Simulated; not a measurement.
Consider the ligand exchange at a B–S bond: `CSB(F)F` + `C[SeH]` → `C[Se]B(F)F` + CH₃SH.

Calculated with an electronic-structure code (gas phase, PBE0-D4/def2-TZVP geometries, no zero-point term in ΔE). CCSD(T)/CBS adds triple-zeta CCSD(T) − MP2 to the extrapolated MP2 energy (def2 sets, frozen cores). This one scheme is used for every species. Functionals use def2-TZVPP. For Se outer-core shells are correlated without core-valence functions, which leaves a few kJ/mol of doubt a bond. Scalar relativity is left out up to krypton. Each species was taken in one conformer, which may not be the lowest.

```json
{"species": "`CSB(F)F`", "ωB97M-V energy (Eh)": "-662.81871"}
{"species": "`C[SeH]`", "ωB97M-V energy (Eh)": "-2441.90763"}
{"species": "`C[Se]B(F)F`", "ωB97M-V energy (Eh)": "-2666.04898"}
{"species": "CH₃SH", "ωB97M-V energy (Eh)": "-438.67380"}
```

Q: Work out ΔE.

A: ΔE = (-2666.04898) + (-438.67380) − (-662.81871) − (-2441.90763) = 0.00356 Eh = +0.10 eV. CCSD(T)/CBS gives +0.06 eV.

Largest T1 diagnostic among the species: 0.012.

At CCSD(T), def2-SVP lies +0.08 eV from the extrapolated value and def2-TZVPP +0.01 eV. In def2-TZVPP, CCSD(T) changes the Hartree–Fock value by −0.04 eV (the triples alone add −0.00 eV) and MP2 changes it by −0.05 eV.

Wall-clock times of runs on species here: PBE0-D4/def2-TZVP vibrational analysis (4 runs), 7.5 s to 1.8 min each. They ran on 2 to 4 threads of various AMD EPYC, Arm Neoverse and Intel Xeon processors (where recorded), plus one NVIDIA H100 GPU for one of the runs. Some shared hosts and GPUs; development build.
